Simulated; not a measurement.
`CO[SiH2]N` + `N[SiH](N)O` → `N[SiH2]N[SiH](N)O` + CH₃OH  (ligand exchange at the Si–O bond)

Calculated with an electronic-structure code (gas phase, PBE0-D4/def2-TZVP geometries, no zero-point term in ΔE). CCSD(T)/CBS is the MP2 limit (def2-TZVPP, def2-QZVPP) plus CCSD(T) − MP2 in def2-TZVPP, frozen cores. This one scheme is used for every species. One conformer a species, not always the lowest.

| species | CCSD/CBS(def2) energy (Eh) |
| --- | --- |
| `CO[SiH2]N` | -461.25360 |
| `N[SiH](N)O` | -477.36646 |
| `N[SiH2]N[SiH](N)O` | -823.00541 |
| CH₃OH | -115.60252 |

Q: Work out ΔE.

A: ΔE = (-823.00541) + (-115.60252) − (-461.25360) − (-477.36646) = 0.01213 Eh = +0.33 eV. CCSD(T)/CBS gives +0.30 eV.

Largest T1 diagnostic among the species: 0.011.

In def2-TZVPP, CCSD(T) changes the Hartree–Fock value by −0.19 eV (the triples alone add −0.03 eV) and MP2 changes it by −0.18 eV. The D4 term adds −0.09 eV with B3LYP and −0.05 eV with PBE0; it sums over pairs of atoms, weighted by their polarisabilities, and B3LYP, whose exchange is more repulsive, gets the larger term.

B3LYP here is the variant with VWN-RPA as its local correlation; programs differ in this.

Wall-clock times of runs on species here: PBE0-D4/def2-TZVP vibrational analysis (2 runs), 29 s to 2.7 min each. They ran on 2 threads (processor not recorded). Development build of the program.
